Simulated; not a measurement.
Computed with an electronic-structure code on PBE0-D4/def2-TZVP structures; ΔE is electronic, products minus reactants. CBS: MP2 limit from def2 TZ/QZ plus the TZ coupled-cluster correction, frozen cores. Functionals use def2-TZVPP. def2 core potentials past Kr. For Sb outer-core shells are correlated without core-valence functions, which leaves a few kJ/mol of doubt a bond. One conformer a species, not always the lowest.

Reaction (redistribution): `[NH2][SbH2]` + `N[BH][Al]1[CH2][O]1` → `N[BH][SbH2]` + `[NH2][Al]1[CH2][O]1`

`[NH2][SbH2]`:

```xyz
6

N    -0.801    0.647    0.226
Sb    0.325   -1.035    0.443
H    -0.454    1.286   -0.477
H    -1.759    0.418   -0.004
H     0.982   -1.146   -1.147
H     1.707   -0.170    0.959
```

`N[BH][Al]1[CH2][O]1`:

```xyz
10

N    -1.732    1.190    1.224
B    -1.423   -0.013    0.612
Al    0.423   -0.398   -0.353
C     2.116   -0.920   -1.025
O     1.263   -0.003   -1.801
H    -2.614    1.350    1.685
H    -1.128    1.994    1.249
H    -2.257   -0.875    0.662
H     3.055   -0.460   -0.712
H     2.296   -1.865   -1.541
```

`N[BH][SbH2]`:

Cartesian coordinates in Å:
```
N 0.779 -0.554 -0.986
B 0.512 0.513 -0.147
Sb -0.649 0.265 1.764
H 0.418 -1.483 -0.842
H 1.338 -0.465 -1.819
H 0.971 1.585 -0.416
H -1.904 1.283 1.213
H -1.465 -1.144 1.234
```

`[NH2][Al]1[CH2][O]1`:

Z-matrix (Å, degrees):
```
C
Al 1 1.875
O 1 1.494 2 59.5
H 1 1.091 2 123.8 3 -97.9
H 1 1.091 2 123.8 3 98.0
N 2 1.751 1 170.1 3 179.9
H 6 1.007 2 124.6 1 -180.0
H 6 1.006 2 124.7 1 0.0
```

| level | ΔE (kJ/mol) |
| --- | --- |
| revPBE-D4 | -108.4 |
| MP2/def2-TZVPP | -137.6 |

(1) What does CCSD(T)/CBS give? (Best estimate.)

Largest T1 diagnostic among the species: 0.017.

Results:

(1) Computed: -128.5 kJ/mol. The listed levels differ from it by 20.1, -9.1 kJ/mol.

From r2SCAN to r2SCAN0 (25 % exact exchange), in def2-TZVPP and without D4, ΔE moves by −7.3 kJ/mol. Leaving LDA and LC-ωPBE aside and taking each functional with its dispersion term where it has one, the values, not all of them listed here, spread over 23.7 kJ/mol, from r2SCAN0-D4 to revPBE-D4. LDA lies −11.4 kJ/mol from PBE without D4. At CCSD(T), def2-SVP lies −4.8 kJ/mol from the extrapolated value and def2-TZVPP +1.5 kJ/mol.

CCSD(T)/CBS has its own doubt, a few kJ/mol and more with outer-core shells, so smaller differences from it don't rank the levels.

Wall-clock times of runs on species here (6 to 10 atoms): revPBE-D4/def2-TZVPP single point (4 runs), 1 to 3.4 s each; LC-wPBE/def2-TZVPP single point (4 runs), 1.3 to 4.3 s each; PBE0-D4/def2-TZVPP single point (4 runs), 1.1 to 4.6 s each; r2SCAN0-D4/def2-TZVPP single point (4 runs), 1.9 to 8 s each; PBE0-D4/def2-TZVP relaxation (4 runs), 15 s to 1.8 min each; PBE0-D4/def2-TZVP vibrational analysis (4 runs), 32 s to 3.8 min each. They ran on 2 threads of various Arm Neoverse and Intel Xeon processors. The hosts were shared with other jobs. The program was a development build.
